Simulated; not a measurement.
Am16+, configuration [Xe] 4f14 5d10 6s1.

Method: scalar-relativistic Kohn-Sham, LB94 model potential, spin-polarised, spherical densities, finite nucleus; open shells are filled with parallel spins first (spin-orbit coupling, left out, can overturn this in heavy ions); Fermi nuclear charge, rms radius 5.9048 fm; computed with a radial shooting solver on a logarithmic mesh with Libxc functionals.

Energy parts (hartree):
part                   energy
kinetic            36168.5487
electron-nucleus  -76312.0387
Hartree            10336.4832
(The LB94 potential has no energy functional, so no total or exchange-correlation energy is given.)

Orbitals (lengths in bohr, moments of r in powers of bohr):
| orbital | occ. | eigenvalue (hartree) | <1/r> | <r> | <r^4> | <r^2> |
|---|---|---|---|---|---|---|
| 1s up | 1 | -4633.891 | 130.1 | 0.01299 | 1.640e-07 | 0.0002383 |
| 1s down | 1 | -4633.883 | 130.1 | 0.01299 | 1.640e-07 | 0.0002383 |
| 2s up | 1 | -887.4527 | 30.70 | 0.05451 | 0.00002207 | 0.003542 |
| 2s down | 1 | -887.4492 | 30.70 | 0.05451 | 0.00002207 | 0.003542 |
| 2p up | 3 | -731.4992 | 25.21 | 0.05123 | 0.00002074 | 0.003220 |
| 2p down | 3 | -731.4967 | 25.21 | 0.05123 | 0.00002074 | 0.003220 |
| 3s up | 1 | -235.3087 | 11.28 | 0.1407 | 0.0007760 | 0.02268 |
| 3s down | 1 | -235.3060 | 11.28 | 0.1407 | 0.0007760 | 0.02268 |
| 3p up | 3 | -192.3441 | 9.753 | 0.1456 | 0.0009461 | 0.02460 |
| 3p down | 3 | -192.3418 | 9.753 | 0.1456 | 0.0009461 | 0.02460 |
| 3d up | 5 | -156.7360 | 9.017 | 0.1326 | 0.0007331 | 0.02054 |
| 3d down | 5 | -156.7337 | 9.017 | 0.1326 | 0.0007331 | 0.02054 |
| 4s up | 1 | -69.53649 | 4.930 | 0.3039 | 0.01546 | 0.1041 |
| 4s down | 1 | -69.53375 | 4.930 | 0.3039 | 0.01546 | 0.1041 |
| 4p up | 3 | -55.54442 | 4.305 | 0.3284 | 0.02168 | 0.1223 |
| 4p down | 3 | -55.54242 | 4.305 | 0.3284 | 0.02168 | 0.1223 |
| 4d up | 5 | -42.02387 | 3.896 | 0.3395 | 0.02674 | 0.1324 |
| 4d down | 5 | -42.02193 | 3.896 | 0.3395 | 0.02673 | 0.1324 |
| 4f up | 7 | -27.94460 | 3.570 | 0.3313 | 0.02847 | 0.1278 |
| 4f down | 7 | -27.94243 | 3.570 | 0.3313 | 0.02847 | 0.1278 |
| 5s up | 1 | -24.18560 | 2.296 | 0.6167 | 0.2503 | 0.4247 |
| 5s down | 1 | -24.18423 | 2.294 | 0.6171 | 0.2512 | 0.4253 |
| 5p down | 3 | -19.64005 | 1.982 | 0.6906 | 0.3985 | 0.5337 |
| 5p up | 3 | -19.63393 | 1.985 | 0.6897 | 0.3965 | 0.5324 |
| 5d down | 5 | -14.97872 | 1.700 | 0.7806 | 0.6730 | 0.6859 |
| 5d up | 5 | -14.96245 | 1.704 | 0.7793 | 0.6689 | 0.6836 |
| 6s down | 0 | -11.62825 | 1.178 | 1.159 | 2.955 | 1.488 |
| 6s up | 1 | -11.59234 | 1.176 | 1.160 | 2.963 | 1.490 |
| 5f down | 0 | -10.41997 | 1.373 | 0.9299 | 1.433 | 0.9815 |
| 5f up | 0 | -10.39302 | 1.377 | 0.9282 | 1.427 | 0.9785 |
| 6p down | 0 | -9.98152 | 1.047 | 1.290 | 4.559 | 1.846 |
| 6p up | 0 | -9.95121 | 1.044 | 1.292 | 4.576 | 1.850 |
| 6d down | 0 | -8.15467 | 0.9191 | 1.465 | 7.726 | 2.393 |
| 6d up | 0 | -8.13155 | 0.9167 | 1.467 | 7.758 | 2.399 |
| 7s down | 0 | -6.95241 | 0.7278 | 1.883 | 20.23 | 3.930 |
| 7s up | 0 | -6.93362 | 0.7272 | 1.885 | 20.31 | 3.937 |

The highest occupied level is 6s up at -315.44 eV. The configuration is held as typed, so some empty levels lie below it. The electron density at the nucleus is 8.766e+06 e/bohr^3 (large components only). Spin moment in Bohr magnetons: 1. The spin density at the nucleus is 3189 e/bohr^3 (1s 14, 2s 3, 3s 2, 4s 3, 5s 14, 6s 3153). Summed over all electrons, <r^2> = 16.87 bohr^2, which gives a Langevin (diamagnetic) susceptibility term of -13.4 x 10^-6 cm^3/mol. The density falls to 0.001 e/bohr^3 at r = 2.08 bohr.

The calculation behind this took 15 s of wall time on one thread (processor not recorded).
